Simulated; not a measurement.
These are the eigenvalues of the occupied orbitals of an atom or ion with whole-number occupations (eV). Method: Dirac Kohn-Sham, PBE, spin-unpolarised, spherical densities, point nucleus; computed with a radial shooting solver on a logarithmic mesh with Libxc functionals.

1s1/2: -208201.5
2s1/2: -42917.33
2p1/2: -41553.54
2p3/2: -28793.80
3s1/2: -11562.92
3p1/2: -10971.03
3p3/2: -7866.968
3d3/2: -7069.315
3d5/2: -6563.979
4s1/2: -3350.852
4p1/2: -3073.794
4p3/2: -2181.305
4d3/2: -1790.915
4d5/2: -1652.908
4f5/2: -1141.691
4f7/2: -1100.733
5s1/2: -896.7335
5p1/2: -774.3883
5p3/2: -513.9833
5d3/2: -347.6487
5d5/2: -311.9471
6s1/2: -176.9630
6p1/2: -131.9425
5f5/2: -114.0229
5f7/2: -106.1021
6p3/2: -73.9158
6d3/2: -24.1170
6d5/2: -19.2066
7s1/2: -18.4918
7p1/2: -8.5530
7p3/2: -3.2842

Which element is it, and in what charge state? The configuration may be excited. Open shells, if any, are shared by 2j + 1.

Answer. Z = 115, moscovium, charge 0: Mc in [Rn] 5f14 6d10 7s2 7p3. The list shows which subshells hold electrons but not how many an open one holds; the 1s level, -7651.3 hartree, gives Z - s = 123.7 by -(Z - s)^2/2, which with screening and relativity narrows Z to a few neighbours, and the depths of the outer levels then fix element, charge and occupations together.

Time and hardware: the run behind this took 0.27 s (wall time) on one thread (processor not recorded).
